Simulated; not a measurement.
Start from `C#C[SiH2]P` and change one atom or group to get `C#C[SiH2]S[SiH3]`.

PBE0-D4/def2-TZVP geometries, multiplicity 1. Each molecule was computed in one conformer, which needn't be the lowest.

| property | `C#C[SiH2]P` |
| --- | --- |
| HOMO–LUMO gap (PBE/def2-TZVPP) / eV | 5.23 |
| HOMO energy (B3LYP/def2-TZVPP) / eV | -7.40 |
| HOMO–LUMO gap (B3LYP/def2-TZVPP) / eV | 6.82 |
| HOMO energy (PBE0/def2-TZVPP) / eV | -7.62 |
| LUMO energy (ωB97M-V/def2-TZVPP) / eV | 1.51 |
| LUMO energy (PBE0/def2-TZVPP) / eV | -0.39 |

Task: What does the change do to each property? (Best estimate.)

Result: The calculation gave: 
```tsv
property	`C#C[SiH2]S[SiH3]`	shift
HOMO–LUMO gap (PBE/def2-TZVPP) / eV	4.74	-0.49
HOMO energy (B3LYP/def2-TZVPP) / eV	-7.31	0.09
HOMO–LUMO gap (B3LYP/def2-TZVPP) / eV	6.40	-0.42
HOMO energy (PBE0/def2-TZVPP) / eV	-7.56	0.06
LUMO energy (ωB97M-V/def2-TZVPP) / eV	1.16	-0.35
LUMO energy (PBE0/def2-TZVPP) / eV	-0.74	-0.35
```

With PBE0 the HOMO rises by 0.06 eV and the LUMO falls by 0.35 eV, so the gap narrows by about 0.41 eV. PBE moves the HOMO by 0.15 eV and ωB97M-V by -0.02 eV.

B3LYP here is the variant with VWN-RPA as its local correlation; programs differ in this.

Positive LUMOs are unbound, so they and the gaps depend on the basis.

Wall-clock times of runs on species here (9 to 11 atoms): PBE0-D4/def2-TZVPP single point (2 runs), 3.3 to 4.2 s each on 2 to 4 threads; PBE0-D4/def2-TZVP vibrational analysis, 2.7 min on 2 threads. They ran on Arm Neoverse V1 or Arm Neoverse V2. The hosts were shared, and the program was a development build.
